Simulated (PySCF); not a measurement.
Calculated properties of `CO/C=C\C(C)C`

C6H12O.
Z-matrix (Å and degrees, PBE0-D3(BJ)/def2-SVP geometry), rows numbered from 1:
```
C 
O   1  1.3993
C   2  1.3518  1  116.06
C   3  1.3367  2  122.93  1  -171.26
C   4  1.5006  3  125.30  2     1.00
C   5  1.5286  4  110.91  3   119.30
C   5  1.5288  4  110.83  3  -116.90
H   1  1.0980  2  107.38  3  -177.97
H   1  1.1057  2  111.79  3   -59.08
H   1  1.1052  2  111.92  3    62.97
H   3  1.0980  2  115.60  1     9.84
H   4  1.0952  3  116.85  2  -178.36
H   5  1.1023  4  107.39  3     1.12
H   6  1.1019  5  111.11  4  -179.30
H   6  1.1002  5  111.24  4   -58.74
H   6  1.1030  5  110.90  4    61.12
H   7  1.1030  5  110.88  4   -61.09
H   7  1.1019  5  111.13  4   179.31
H   7  1.1002  5  111.22  4    58.73
```

Among its groups: C=C double bond and ether.

**PBE0-D3(BJ)/def2-SVP geometry optimisation, gas phase (PySCF)**

```yaml
Point_group: C1
Rotational_constants_A_B_C: 5.434, 1.229, 1.174 GHz
```

**wB97X-D/def2-SVPD ground state, ΔSCF and vertical TDDFT (core frozen in the response) (PySCF)**

```yaml
Dipole_moment: 1.47 D
HOMO_energy: -8.09 eV
LUMO_energy: 2.34 eV
HOMO–LUMO_gap: 10.43 eV
Lowest_singlet_excitation: 6.31 eV (196 nm, f = 0.041)
Strongest_line_among_the_10_lowest_singlet_transitions: S2 at 6.65 eV (186 nm, f = 0.525)
Lowest_triplet_excitation_Tamm–Dancoff: 4.23 eV
Static_isotropic_polarisability: 82.9 au
Vertical_ionisation_energy: 8.26 eV
Electronic_spatial_extent_⟨r²⟩_about_the_centre_of_nuclear_charge: 1119 bohr²
```

From CAM-B3LYP/pcSseg-1 ground state and GIAO shieldings, non-relativistic (PySCF):

```yaml
13C_chemical_shifts_computed_TMS_as_zero_by_class: 153.0 (C3), 123.4 (C4), 58.7 (C1), 25.5 (C6/C7), 25.3 (C5) ppm
1H_chemical_shifts_computed_TMS_as_zero_by_class: 5.71 (H11), 4.17 (H12), 3.49 (H8/H9/H10), 2.69 (H13), 0.92 (H14/H15/H16/H17/H18/H19) ppm
Isotropic_shieldings_of_nuclei_other_than_C_and_H_by_class: 255 (O2) ppm
```

B3LYP/pcJ-1 indirect spin-spin coupling, non-relativistic, gas phase; spin–dipole term left out (PySCF):

```yaml
Largest_of_the_computed_one-bond_spin–spin_couplings_means_over_like_bonds: 13C–1H +180.3 (C3–H11), 13C–1H +164.5 (C4–H12), 13C–1H +147.3 (C1–H8 and 2 like it), 13C–1H +133.7 (C5–H13), 13C–1H +132.3 (C6–H14 and 5 like it), 13C–13C +91.0 (C3–C4), 13C–13C +45.3 (C4–C5), 13C–13C +36.3 (C5–C6 and 1 like it) Hz
```

delta-SCF UKS SCAN, pcX-2 on the ionised atom, pcseg-1 elsewhere, spin-free X2C (PySCF):

```yaml
Core_binding_energies: C1s 289.5 (C4), C1s 290.1 (C6/C7), C1s 290.3 (C5), C1s 291.4 (C3), C1s 292.4 (C1), O1s 538.7 (O2) eV
```

Monoisotopic mass (most abundant isotopes): 100.0888 u.

The polarisability is 12.29 Å³ as a volume (1 au = 0.148185 Å³), or 1.48 au for each of the 56 electrons. With B = h/(8π²I), that is 505.379 GHz u Å² over I, the principal moments of inertia are 93.0, 411.1 and 430.4 u Å² (most abundant isotopes). In atomic units the dipole is 0.58 e·bohr (1 au = 2.5417 D). The ΔSCF ionisation energy exceeds −ε(HOMO) by 0.17 eV with wB97X-D.

One conformer (not necessarily the lowest) at the PBE0-D3(BJ)/def2-SVP geometry, without solvent or vibrations. NMR classes are plain means over equivalent atoms (diastereotopic ones count apart unless rotation or inversion swaps them), as if these changed places fast; in this geometry the members of some classes differ.

Timing: 5 timed runs behind this (inputs of 19 atoms) took 28 to 90 s of wall time each (median 74 s), on one thread (processor not recorded). For example: CAM-B3LYP/pcSseg-1 NMR shielding, 28 s; PBE0-D3(BJ)/def2-SVP geometry optimisation, 63 s; B3LYP/pcJ-1 indirect spin-spin coupling, 86 s; TDDFT wB97X-D/def2-SVPD, 90 s. This isn't a like-for-like benchmark.
